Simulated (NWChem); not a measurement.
|  | SMILES | formula | geometry optimised at |
|---|---|---|---|
| A | COB(O)[SiH3] | CH7BO2Si | PBE0/def2-SVP |
| B | [OH][Bi]([OH])[TeH] | BiH3TeO2 | PBE0/def2-SVP |
| C | [NH]=[V]([NH2])([F])[F] | VN2H3F2 | PBE-D3(BJ)/def2-SVP |
| D | [CdH][O]C | CH4CdO | PBE0/def2-SVP |

Rank by dipole moment, lowest first, as NWChem gives it at PBE/def2-SVP; def2 core potentials past Kr. Flexible species stand in one conformer each, which need not be the lowest.

A (0.78 D), D (1.11 D), B (1.39 D), C (2.89 D)
